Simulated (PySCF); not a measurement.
**Fractional electron number in At (astatine, neutral)**

The 6p beta orbital of [Xe] 4f14 5d10 6s2 6p5 is emptied in steps (occupation f), with all orbitals relaxed, ending at [Xe] 4f14 5d10 6s2 6p4. All numbers are calculated (PySCF 2.14, a scalar-relativistic core potential, in def2-TZVP with the def2 core potential (60 electrons)). The exact energy is a straight line in f; departures are measured from the line between the end points of the same method.

```json
{"f": "1", "UHF (eV)": "0.000", "LDA (eV)": "0.000", "PBE (eV)": "0.000", "PBE0 (eV)": "0.000", "r2SCAN (eV)": "0.000", "LC-wPBE (eV)": "0.000", "BHandHLYP (eV)": "0.000", "MN15 (eV)": "0.000"}
{"f": "0.8", "UHF (eV)": "0.121", "LDA (eV)": "-0.602", "PBE (eV)": "-0.581", "PBE0 (eV)": "-0.409", "r2SCAN (eV)": "-0.530", "LC-wPBE (eV)": "0.003", "BHandHLYP (eV)": "-0.256", "MN15 (eV)": "-0.309"}
{"f": "0.6", "UHF (eV)": "0.176", "LDA (eV)": "-0.908", "PBE (eV)": "-0.874", "PBE0 (eV)": "-0.614", "r2SCAN (eV)": "-0.787", "LC-wPBE (eV)": "0.005", "BHandHLYP (eV)": "-0.388", "MN15 (eV)": "-0.464"}
{"f": "0.4", "UHF (eV)": "0.171", "LDA (eV)": "-0.911", "PBE (eV)": "-0.876", "PBE0 (eV)": "-0.614", "r2SCAN (eV)": "-0.778", "LC-wPBE (eV)": "0.006", "BHandHLYP (eV)": "-0.392", "MN15 (eV)": "-0.463"}
{"f": "0.2", "UHF (eV)": "0.111", "LDA (eV)": "-0.609", "PBE (eV)": "-0.585", "PBE0 (eV)": "-0.410", "r2SCAN (eV)": "-0.514", "LC-wPBE (eV)": "0.005", "BHandHLYP (eV)": "-0.264", "MN15 (eV)": "-0.306"}
{"f": "0", "UHF (eV)": "0.000", "LDA (eV)": "0.000", "PBE (eV)": "0.000", "PBE0 (eV)": "0.000", "r2SCAN (eV)": "0.000", "LC-wPBE (eV)": "0.000", "BHandHLYP (eV)": "0.000", "MN15 (eV)": "0.000"}
```

```
   method  E(f=0) − E(f=1) (eV)  −ε at f=1 (eV)  −ε at f=0.4 (eV)
      UHF                 8.977           9.756             8.811
      LDA                10.260           6.514            11.003
      PBE                 9.949           6.329            10.669
     PBE0                 9.962           7.409            10.474
   r2SCAN                 9.923           6.585            10.616
  LC-wPBE                 9.961           9.976             9.964
BHandHLYP                 9.937           8.351            10.242
     MN15                 9.905           7.975            10.302
```

Orbital energy along the path (eV):

| f | UHF | LDA | PBE | PBE0 | r2SCAN | LC-wPBE | BHandHLYP | MN15 |
| --- | --- | --- | --- | --- | --- | --- | --- | --- |
| 1 | -9.756 | -6.514 | -6.329 | -7.409 | -6.585 | -9.976 | -8.351 | -7.975 |
| 0.8 | -9.413 | -7.986 | -7.762 | -8.426 | -7.957 | -9.972 | -8.966 | -8.743 |
| 0.6 | -9.099 | -9.484 | -9.210 | -9.449 | -9.312 | -9.970 | -9.595 | -9.518 |
| 0.4 | -8.811 | -11.003 | -10.669 | -10.474 | -10.616 | -9.964 | -10.242 | -10.302 |
| 0.2 | -8.545 | -12.536 | -12.137 | -11.498 | -11.871 | -9.946 | -10.911 | -11.080 |
| 0 | -8.299 | -14.078 | -13.615 | -12.524 | -13.102 | -9.925 | -11.614 | -11.745 |

Reference removal energy between the ground levels: 9.318 eV (measured; NIST Atomic Spectra Database, ionization energies). The calculation has no spin-orbit coupling. UHF lacks correlation.

Cost: 8 timed runs behind this took 0.57 to 17 s of wall time each (median 8.2 s), on one thread of Arm Neoverse N1. The hosts were shared, so the times are rough.
